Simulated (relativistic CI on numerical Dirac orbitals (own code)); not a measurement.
**Energy levels of Fr LXIV**

Calculated at this level of theory: Dirac-Coulomb-Breit CI, orbitals from a KLI potential per configuration, model QED, unscaled Slater integrals (own radial code, finite nucleus).

Configurations in the expansion (outside the closed core [Ne]): 3s2 3p6 3d6, 3s2 3p5 3d7, 3s2 3p4 3d8, 3s 3p6 3d7, 3p6 3d8, 3s 3p5 3d8, 3s2 3p6 3d5 4s, 3s2 3p6 3d5 4p, 3s2 3p4 3d7 4s, 3s2 3p6 3d5 4d, 3s2 3p4 3d7 4p, 3s2 3p5 3d6 4s, 3s2 3p6 3d5 4f, 3s2 3p4 3d7 4d, 3s 3p5 3d7 4s, 3s2 3p5 3d6 4p, 3s2 3p6 3d4 4s2, 3s2 3p5 3d6 4d, 3s 3p6 3d6 4s, 3p6 3d7 4s, 3s2 3p6 3d5 5s, 3p6 3d7 4p, 3p6 3d7 4d, 3s 3p6 3d5 4s2. Levels of other configurations are missing.

| No. | Configuration | Term | J | E (eV) | % | Next component (%) | Lifetime (s) |
| --- | --- | --- | --- | --- | --- | --- | --- |
| 41 | 3p5 3d7(4F) | 3F° | 4 | 601.94 | 41 | 22 5D° | 3.29e-13 |
| 42 | 3p5 3d7(2D) | 3D° | 3 | 602.95 | 50 | 15 1F° | 9.58e-13 |
| 43 | 3s2 3p6 3d6 | 3P | 0 | 615.10 | 62 | 22 1S | 7.24e-09 |
| 44 | 3p5 3d7(4F) | 3D° | 3 | 617.56 | 40 | 16 5P° | 2.44e-13 |
| 45 | 3p5 3d7(2P) | 1P° | 1 | 618.90 | 29 | 26 3D° | 5.45e-13 |
| 46 | 3p5 3d7(2D) | 3P° | 1 | 634.03 | 34 | 27 1P° | 2.45e-13 |
| 47 | 3p5 3d7(4F) | 5G° | 5 | 697.15 | 61 | 15 5F° | 5.10e-12 |
| 48 | 3p5 3d7(2G) | 3H° | 6 | 703.12 | 40 | 33 5G° | 5.56e-12 |
| 49 | 3p5 3d7(4F) | 5F° | 4 | 709.01 | 30 | 18 3G° | 2.27e-12 |
| 50 | 3p5 3d7(4P) | 5D° | 3 | 714.51 | 20 | 20 3F° | 2.10e-12 |
| 51 | 3p5 3d7(4F) | 3D° | 2 | 714.58 | 39 | 21 5D° | 1.51e-12 |
| 52 | 3p5 3d7(4P) | 5D° | 4 | 718.35 | 42 | 29 3G° | 1.96e-12 |
| 53 | 3p5 3d7(4P) | 3P° | 1 | 719.15 | 57 | 20 5D° | 1.47e-12 |
| 54 | 3p5 3d7(2H) | 3I° | 7 | 720.80 | 100 |  | 6.36e-12 |
| 55 | 3p5 3d7(4P) | 5S° | 2 | 725.31 | 25 | 22 3F° | 1.68e-12 |
| 56 | 3p5 3d7(2F) | 3F° | 4 | 729.05 | 31 | 16 5F° | 6.34e-13 |
| 57 | 3p5 3d7(2H) | 3H° | 5 | 730.03 | 43 | 34 3G° | 7.29e-13 |
| 58 | 3p5 3d7(4F) | 5D° | 3 | 733.00 | 23 | 22 3D° | 4.72e-13 |
| 59 | 3p5 3d7(2D) | 3D° | 3 | 734.17 | 37 | 30 3F° | 1.27e-12 |
| 60 | 3p5 3d7(2F) | 3G° | 5 | 735.85 | 48 | 32 1H° | 1.52e-12 |
| 61 | 3p5 3d7(2F) | 1G° | 4 | 737.16 | 44 | 29 3G° | 1.64e-12 |
| 62 | 3p5 3d7(2H) | 3H° | 6 | 739.79 | 63 | 33 1I° | 5.10e-13 |
| 63 | 3p5 3d7(2G) | 3F° | 2 | 744.87 | 39 | 19 3D° | 4.41e-13 |
| 64 | 3p5 3d7(4P) | 3D° | 1 | 746.68 | 52 | 18 1P° | 4.57e-13 |
| 65 | 3p5 3d7(2D) | 3D° | 2 | 756.70 | 46 | 17 3F° | 8.45e-13 |
| 66 | 3p5 3d7(2D) | 3P° | 0 | 758.45 | 54 | 44 5D° | 2.63e-13 |
| 67 | 3p5 3d7(2H) | 3G° | 3 | 761.09 | 28 | 21 3D° | 3.57e-13 |
| 68 | 3p5 3d7(4F) | 5D° | 2 | 762.01 | 25 | 20 3P° | 2.80e-13 |
| 69 | 3p5 3d7(4F) | 3F° | 3 | 765.14 | 36 | 21 3G° | 2.81e-13 |
| 70 | 3p5 3d7(2H) | 3G° | 5 | 768.24 | 44 | 29 1H° | 2.51e-13 |
| 71 | 3p5 3d7(2F) | 3F° | 4 | 769.89 | 49 | 22 3G° | 2.46e-13 |
| 72 | 3p5 3d7(2D) | 3P° | 1 | 772.64 | 37 | 29 3D° | 4.95e-13 |
| 73 | 3p5 3d7(2F) | 3D° | 2 | 776.54 | 41 | 18 1D° | 4.77e-13 |
| 74 | 3p5 3d7(2H) | 1G° | 4 | 777.64 | 47 | 38 3G° | 4.08e-13 |
| 75 | 3p5 3d7(2F) | 1F° | 3 | 779.76 | 45 | 21 3G° | 5.04e-13 |
| 76 | 3p5 3d7(2F) | 3D° | 1 | 781.65 | 55 | 16 3P° | 3.27e-13 |
| 77 | 3p5 3d7(2D) | 3P° | 0 | 782.29 | 93 | 6 1S° | 1.04e-12 |
| 78 | 3p5 3d7(2D) | 3F° | 3 | 784.67 | 44 | 29 1F° | 3.72e-13 |
| 79 | 3p5 3d7(2D) | 3D° | 1 | 785.34 | 33 | 32 3P° | 3.87e-13 |
| 80 | 3p5 3d7(2D) | 3D° | 2 | 789.74 | 43 | 25 3F° | 2.69e-13 |
| 81 | 3p5 3d7(4F) | 5G° | 4 | 862.50 | 30 | 28 3F° | 1.38e-12 |
| 82 | 3p5 3d7(2P) | 3D° | 3 | 868.90 | 29 | 23 5F° | 1.26e-12 |
| 83 | 3p5 3d7(2P) | 3P° | 2 | 871.76 | 24 | 21 5P° | 9.80e-13 |
| 84 | 3p5 3d7(2H) | 3I° | 6 | 878.90 | 35 | 34 3H° | 1.37e-12 |
| 85 | 3p5 3d7(4F) | 5D° | 1 | 879.52 | 39 | 28 3D° | 4.89e-13 |
| 86 | 3p5 3d7(2F) | 3G° | 5 | 882.24 | 43 | 33 3H° | 1.17e-12 |
| 87 | 3p5 3d7(2G) | 3F° | 2 | 887.35 | 32 | 21 3D° | 5.98e-13 |
| 88 | 3p5 3d7(4F) | 3G° | 3 | 888.74 | 44 | 19 3D° | 5.31e-13 |
| 89 | 3p5 3d7(4P) | 3P° | 0 | 888.80 | 48 | 33 5D° | 5.26e-13 |
| 90 | 3p5 3d7(2G) | 1G° | 4 | 890.20 | 33 | 30 3H° | 5.81e-13 |
| 91 | 3p5 3d7(2P) | 3S° | 1 | 902.22 | 25 | 25 3P° | 3.18e-13 |
| 92 | 3s2 3p5 3d7 | 3D° | 2 | 905.96 | 23 | 17 5D° | 3.39e-13 |
| 93 | 3p5 3d7(2G) | 3G° | 4 | 906.28 | 43 | 23 3F° | 3.16e-13 |
| 94 | 3p5 3d7(2H) | 3G° | 3 | 910.17 | 33 | 20 3D° | 2.75e-13 |
| 95 | 3p5 3d7(2G) | 1H° | 5 | 911.89 | 36 | 29 3G° | 2.83e-13 |
| 96 | 3p5 3d7(2F) | 3D° | 2 | 913.02 | 26 | 24 3F° | 3.67e-13 |
| 97 | 3p5 3d7(2D) | 3F° | 4 | 918.38 | 64 | 15 3G° | 9.11e-13 |
| 98 | 3p5 3d7(2H) | 3G° | 3 | 920.82 | 38 | 24 1F° | 3.59e-13 |
| 99 | 3p5 3d7(4P) | 3D° | 1 | 922.26 | 52 | 16 1P° | 3.84e-13 |
| 100 | 3p5 3d7(2D) | 1D° | 2 | 936.33 | 37 | 30 3F° | 4.43e-13 |
| 101 | 3p5 3d7(2D) | 3D° | 3 | 944.32 | 45 | 25 1F° | 3.00e-13 |
| 102 | 3p5 3d7(2D) | 1P° | 1 | 961.73 | 37 | 27 3D° | 3.97e-13 |
| 103 | 3p5 3d7(2D) | 3P° | 0 | 1034.79 | 58 | 34 5D° | 4.32e-13 |
| 104 | 3p5 3d7(2D) | 3F° | 3 | 1053.89 | 29 | 20 1F° | 4.18e-13 |
| 105 | 3p5 3d7(2D) | 3P° | 1 | 1055.26 | 28 | 26 3D° | 3.88e-13 |
| 106 | 3p5 3d7(2D) | 3D° | 2 | 1059.60 | 30 | 18 3F° | 4.27e-13 |
| 107 | 3p4(3P) 3d8(3F) | 5G | 6 | 1130.69 | 58 | 37 3H | 5.71e-13 |
| 108 | 3p4(3P) 3d8(1D) | 3F | 4 | 1141.65 | 48 | 25 5D | 5.61e-13 |
| 109 | 3p4(3P) 3d8(1D) | 3D | 2 | 1151.38 | 33 | 32 3P | 4.39e-13 |
| 110 | 3p4(1D) 3d8(3F) | 3G | 5 | 1158.16 | 49 | 36 5F | 3.02e-13 |

Energies count from the lowest computed level; ° marks odd parity; lifetimes are radiative, by E1, M1, E2, M2 decay to levels of this space only. Percentages are summed over parent terms; the parents shown are those of the largest component, closed shells are left out there.

The mean weight of the leading LS term, summed over parents, in these 70 levels is 42 %, and that of the leading jj configuration (from the same eigenvectors) 98 %, so jj coupling describes them better and the LS labels are nominal.

At this charge energies of transitions that change n are usually good to better than 1 %, and those within a shell (Δn = 0) to a few per cent.

LS names give the leading component of a level, which can be under half, so a name can repeat, a term be missing and a line seem to break the LS rules.

Timing: the calculation behind this needed 11 s (wall time) on one thread (processor not recorded).
